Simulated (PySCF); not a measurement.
[PySCF: coordinates at the GFN2-xTB level; NMR shieldings at PBE0/pcSseg-1/GIAO; in vacuum; rapidly exchanging positions averaged; non-relativistic Hamiltonian; one conformer]

Scale: $^{1}$H (σref 31.72), $^{13}$C (σref 186.93) vs TMS (reference shieldings calculated alike). Shifts are as computed. Against solution values, carbons near 30 ppm lie about +3 ppm off and those near 130 ppm about +5 ppm. Of 1211 compounds with measured shifts, 218 miss one by over three times the rms of a fit or turn the order of signals round; such compounds aren't used in these exercises. OH and NH positions are gas-phase values without hydrogen bonding to other molecules.

Problem. Order these molecules by the shift of their most shielded carbon, lowest δ first.
A. CCc1cccnc1
B. C=N[C@@H]1[C@@H]2C=CC[C@@H]21
C. C=N[C@]12C[C@@H]3[C@H](C1)[C@@H]32

Solution. C (16.2 ppm, three-membered-ring carbon), A (22.5 ppm, methyl carbon), B (31.5 ppm, three-membered-ring carbon).

Problem. Order these molecules by the shift of their most deshielded carbon, lowest δ first.
A. CCc1cccnc1
B. CCc1ccccn1
C. CC(C)(O)C(F)F

Solution. C (125.0 ppm, sp3 CH bonded to 2 F), A (155.4 ppm, aromatic CH next to a ring nitrogen), B (171.1 ppm, substituted aromatic carbon next to a ring nitrogen).

Problem. How many $^{13}$C and $^{1}$H signals does each give (equivalence by symmetry and fast rotation, but not about amide C–N or C=N bonds)? `C=N[C@@H]1[C@@H]2C=CC[C@@H]21`, `CCc1cccnc1`, `CCc1ccccn1`, `CC(C)(O)C(F)F`, `C=N[C@]12C[C@@H]3[C@H](C1)[C@@H]32`

Solution. C=N[C@@H]1[C@@H]2C=CC[C@@H]21: 7 C, 9 H; CCc1cccnc1: 7 C, 6 H; CCc1ccccn1: 7 C, 6 H; CC(C)(O)C(F)F: 3 C, 3 H; C=N[C@]12C[C@@H]3[C@H](C1)[C@@H]32: 5 C, 6 H.

Run times: 5 timed runs behind this (PBE0/pcSseg-1 NMR shielding; inputs of 15 to 17 atoms) needed 26 to 78 s of wall time each (median 33 s), on one thread of Intel Xeon at 2.5 GHz (where recorded). Some hosts were shared with other jobs.
